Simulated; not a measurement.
Nudged elastic band run: C3H8B2ClF

The input (input.yaml):

```yaml
crystal:
  periodic: [false, false, false]
  atoms:
    - { symbol: B, position_ang: [0.207867, -1.206049, 1.342517] }
    - { symbol: C, position_ang: [0.154047, -0.435669, 0.036861] }
    - { symbol: B, position_ang: [1.33503, -1.317057, -0.561276] }
    - { symbol: Cl, position_ang: [-0.532574, -1.475191, -1.36963] }
    - { symbol: C, position_ang: [0.025038, 1.033912, -0.208171] }
    - { symbol: C, position_ang: [-1.396857, 1.550151, -0.203519] }
    - { symbol: F, position_ang: [0.619633, 1.403217, -1.392898] }
    - { symbol: H, position_ang: [-0.309736, -2.28066, 1.494937] }
    - { symbol: H, position_ang: [0.83548, -0.67923, 2.233866] }
    - { symbol: H, position_ang: [2.106671, -0.82372, -1.337566] }
    - { symbol: H, position_ang: [1.595096, -2.361773, -0.000858] }
    - { symbol: H, position_ang: [0.59982, 1.497771, 0.616373] }
    - { symbol: H, position_ang: [-1.88618, 1.334736, 0.756984] }
    - { symbol: H, position_ang: [-1.973454, 1.072314, -1.009175] }
    - { symbol: H, position_ang: [-1.401781, 2.636547, -0.369145] }
basis:
  gaussian: { orbitals: def2-SVP }
hamiltonian:
  xc: pbe0
neb:
  order_check: false
  images: 5
  f_tol: 0.05
  max_iterations: 47
  initial_path: idpp
  final_atoms:
    - { symbol: B, position_ang: [0.19937683, -1.20371358, 1.34216361] }
    - { symbol: C, position_ang: [0.15696168, -0.43677369, 0.03364428] }
    - { symbol: B, position_ang: [1.34001773, -1.31673442, -0.56262878] }
    - { symbol: Cl, position_ang: [-0.52519276, -1.47666436, -1.37502463] }
    - { symbol: C, position_ang: [0.02628074, 1.0329094, -0.21145959] }
    - { symbol: C, position_ang: [-1.39569313, 1.54922976, -0.1984662] }
    - { symbol: F, position_ang: [0.61444905, 1.40087799, -1.3992934] }
    - { symbol: H, position_ang: [-0.31795336, -2.2791879, 1.48968027] }
    - { symbol: H, position_ang: [0.81796544, -0.67671831, 2.23940273] }
    - { symbol: H, position_ang: [1.60118699, -2.36200062, -0.00423104] }
    - { symbol: H, position_ang: [2.11321646, -0.82022743, -1.33579092] }
    - { symbol: H, position_ang: [0.60568956, 1.49720674, 0.60958661] }
    - { symbol: H, position_ang: [-1.87579754, 1.34053976, 0.76817517] }
    - { symbol: H, position_ang: [-1.98031347, 1.06615341, -0.99502482] }
    - { symbol: H, position_ang: [-1.40209423, 2.63440224, -0.37143329] }
```

Run as:

```bash
$ dft run input.yaml --threads 2 --pin off --max-ram 3072MiB --backend cpu --events-out ev --progress --plain --runs-dir out
```

Output, in part (warnings, iteration lines, the closing report on the highest movable image, with atoms numbered from 0):

```
NEB end point (image 0): max|allowed force component| = 9.888e-3 eV/Å (the criterion of neb.relax_end_points is 1.000e-2)
NEB end point (image 6): max|allowed force component| = 1.329e-2 eV/Å (the criterion of neb.relax_end_points is 1.000e-2)
NEB iter   1: max|band force component| = 4.562e0 eV/Å  barrier→ = 2.3737 eV  barrier← = 2.3737 eV  Δτ_max = 0.1988 Å  (195 SCF iters)
NEB iter   2: max|band force component| = 2.163e0 eV/Å  barrier→ = 1.1681 eV  barrier← = 1.1681 eV  Δτ_max = 0.2000 Å  (154 SCF iters)
NEB iter   3: max|band force component| = 9.973e-1 eV/Å  barrier→ = 0.6694 eV  barrier← = 0.6694 eV  Δτ_max = 0.1463 Å  (152 SCF iters)
NEB iter   4: max|band force component| = 6.723e-1 eV/Å  barrier→ = 0.5202 eV  barrier← = 0.5202 eV  Δτ_max = 0.1370 Å  (151 SCF iters)
NEB iter   5: max|band force component| = 4.373e-1 eV/Å  barrier→ = 0.4679 eV  barrier← = 0.4679 eV  CI = image 4  Δτ_max = 0.0925 Å  (151 SCF iters)
NEB iter   6: max|band force component| = 3.003e-1 eV/Å  barrier→ = 0.4511 eV  barrier← = 0.4510 eV  CI = image 4  Δτ_max = 0.0666 Å  (152 SCF iters)
NEB iter   7: max|band force component| = 1.580e-1 eV/Å  barrier→ = 0.4468 eV  barrier← = 0.4467 eV  CI = image 4  Δτ_max = 0.0485 Å  (155 SCF iters)
NEB iter   8: max|band force component| = 8.331e-2 eV/Å  barrier→ = 0.4453 eV  barrier← = 0.4452 eV  CI = image 4  Δτ_max = 0.0466 Å  (155 SCF iters)
NEB iter   9: max|band force component| = 8.612e-2 eV/Å  barrier→ = 0.4440 eV  barrier← = 0.4440 eV  CI = image 4  Δτ_max = 0.0233 Å  (148 SCF iters)
NEB iter  10: max|band force component| = 7.226e-2 eV/Å  barrier→ = 0.4440 eV  barrier← = 0.4440 eV  CI = image 4  Δτ_max = 0.0233 Å  (149 SCF iters)
NEB iter  11: max|band force component| = 4.614e-2 eV/Å  barrier→ = 0.4440 eV  barrier← = 0.4439 eV  CI = image 4  Δτ_max = 0.0000 Å  (272 SCF iters)
Total energy: -19810.23182265 eV, -728.0125916248 hartree
Atom 0 at    -0.274383    -1.356281     1.049388 Å, force     0.032478    -0.017357    -0.017885 eV/Å
Atom 1 at     0.128523    -0.619835    -0.264238 Å, force    -0.017634    -0.000566    -0.000587 eV/Å
Atom 2 at     1.589035    -1.161121    -0.564801 Å, force     0.010745     0.010096    -0.001902 eV/Å
Atom 3 at    -0.889019    -1.112646    -1.692273 Å, force    -0.001849    -0.000189     0.001970 eV/Å
Atom 4 at     0.154028     0.905964    -0.127175 Å, force    -0.004161     0.020270     0.007352 eV/Å
Atom 5 at    -1.194316     1.564969     0.042175 Å, force     0.001268    -0.002014    -0.003224 eV/Å
Atom 6 at     0.769385     1.448366    -1.238068 Å, force     0.005030    -0.000422    -0.006093 eV/Å
Atom 7 at    -0.962156    -2.342490     1.022565 Å, force    -0.013200     0.003785     0.009357 eV/Å
Atom 8 at     0.176691    -0.955442     2.097712 Å, force    -0.004774     0.003442     0.004940 eV/Å
Atom 9 at     1.738759    -2.234229    -1.087681 Å, force     0.001336    -0.006679    -0.000900 eV/Å
Atom 10 at     2.540262    -0.511882    -0.206639 Å, force    -0.008045    -0.002836     0.006994 eV/Å
Atom 11 at     0.799700     1.123087     0.742787 Å, force    -0.005113    -0.006455    -0.000370 eV/Å
Atom 12 at    -1.679817     1.225000     0.970162 Å, force     0.002497    -0.001855     0.003077 eV/Å
Atom 13 at    -1.846349     1.319845    -0.807505 Å, force    -0.000939     0.000580    -0.000737 eV/Å
Atom 14 at    -1.072244     2.655993     0.092892 Å, force     0.002360     0.000197    -0.001993 eV/Å
Dipole moment:    -0.031235     0.065698     0.460771 e Å
```

It converged. The profile has 2 maxima (images 2, 4) with wells between them (image 3): this band takes more than one step, which may be the mechanism or a detour left from its start path. A vibrational analysis at the climbing image gives one clearly imaginary mode, 200i cm⁻¹: a first-order saddle point.

Final band (atoms are numbered from 1 in the order of the input):

```json
{"image": "0", "path coordinate (Å)": "0.00", "energy (eV)": "0.00", "dihedral Cl4–C2–B3–H10 (°)": "99"}
{"image": "1", "path coordinate (Å)": "0.99", "energy (eV)": "0.31", "dihedral Cl4–C2–B3–H10 (°)": "64"}
{"image": "2", "path coordinate (Å)": "1.99", "energy (eV)": "0.43", "dihedral Cl4–C2–B3–H10 (°)": "28"}
{"image": "3", "path coordinate (Å)": "2.99", "energy (eV)": "0.40", "dihedral Cl4–C2–B3–H10 (°)": "-6"}
{"image": "4", "path coordinate (Å)": "3.99", "energy (eV)": "0.44", "dihedral Cl4–C2–B3–H10 (°)": "-39"}
{"image": "5", "path coordinate (Å)": "4.94", "energy (eV)": "0.23", "dihedral Cl4–C2–B3–H10 (°)": "-75"}
{"image": "6", "path coordinate (Å)": "5.90", "energy (eV)": "0.00", "dihedral Cl4–C2–B3–H10 (°)": "-96"}
```

The run took 6.1 min on 2 threads of Intel(R) Xeon(R) CPU @ 2.60GHz (Ice Lake), on a shared host, peak memory 0.46 GiB.
